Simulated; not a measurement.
Results of a calculation; reference values are marked as such.
Species: Si III. Configuration: [Ne] 3s2 (the NIST ground configuration). Level of theory: scalar-relativistic Kohn-Sham, BLYP, spin-unpolarised, spherical densities, finite nucleus; Fermi nuclear charge, rms radius 3.1224 fm (a radial shooting solver on a logarithmic mesh with Libxc functionals).

Normalised radial functions P(r) = r R(r), r in bohr:

r,1s,2s,3s
0.007306,0.6793,0.1806,0.0578
0.008237,0.7554,0.2008,0.0643
0.009287,0.8388,0.2228,0.0713
0.01047,0.9296,0.2468,0.0790
0.01181,1.0281,0.2728,0.0873
0.01331,1.1343,0.3007,0.0962
0.01489,1.2403,0.3284,0.1051
0.01679,1.3609,0.3598,0.1151
0.01893,1.4883,0.3928,0.1257
0.02134,1.6215,0.4269,0.1365
0.02406,1.7590,0.4617,0.1476
0.02713,1.8991,0.4965,0.1587
0.03059,2.0393,0.5303,0.1695
0.03449,2.1767,0.5622,0.1795
0.03858,2.2990,0.5889,0.1879
0.04349,2.4199,0.6127,0.1953
0.04904,2.5254,0.6295,0.2005
0.05529,2.6104,0.6372,0.2026
0.06234,2.6694,0.6333,0.2008
0.07029,2.6968,0.6150,0.1943
0.07925,2.6879,0.5796,0.1822
0.08936,2.6385,0.5246,0.1637
0.09995,2.5537,0.4533,0.1398
0.1127,2.4209,0.3541,0.1067
0.1271,2.2467,0.2303,0.0656
0.1433,2.0358,0.0825,0.0168
0.1615,1.7961,-0.0872,-0.0389
0.1821,1.5379,-0.2748,-0.0999
0.2053,1.2734,-0.4742,-0.1637
0.2315,1.0158,-0.6771,-0.2271
0.259,0.7922,-0.8608,-0.2822
0.292,0.5802,-1.0407,-0.3323
0.3292,0.4033,-1.1918,-0.3680
0.3712,0.2645,-1.3032,-0.3841
0.4185,0.1624,-1.3662,-0.3761
0.4718,0.0927,-1.3760,-0.3404
0.532,0.0488,-1.3320,-0.2755
0.5998,0.0234,-1.2388,-0.1817
0.6709,0.0108,-1.1152,-0.0708
0.7564,0.0042,-0.9553,0.0676
0.8529,0.0014,-0.7814,0.2184
0.9616,0.0004,-0.6081,0.3714
1.084,0.0001,-0.4483,0.5152
1.222,0.0000,-0.3115,0.6381
1.378,0.0000,-0.2028,0.7295
1.554,0.0000,-0.1229,0.7813
1.738,0.0000,-0.0717,0.7895
1.96,0.0000,-0.0369,0.7549
2.21,0.0000,-0.0172,0.6811
2.491,0.0000,-0.0071,0.5788
2.809,0.0000,-0.0026,0.4619
3.167,0.0000,-0.0008,0.3447
3.571,0.0000,-0.0002,0.2391
4.026,0.0000,-0.0001,0.1527
4.504,0.0000,0.0000,0.0924
5.078,0.0000,0.0000,0.0489
5.725,0.0000,0.0000,0.0231
6.455,0.0000,0.0000,0.0097

1s: eigenvalue -1809.1 eV, 0 radial nodes, <r> = 0.111 bohr, 90 % of the charge inside 0.199 bohr. 2s: eigenvalue -160.62 eV, 1 radial node at r = 0.152 bohr, <r> = 0.568 bohr, 90 % of the charge inside 0.895 bohr. 3s: eigenvalue -28.480 eV, 2 radial nodes at r = 0.149, 0.715 bohr, <r> = 1.95 bohr, 90 % of the charge inside 2.91 bohr.

The run behind this took 0.05 s (wall time) on one thread (processor not recorded).
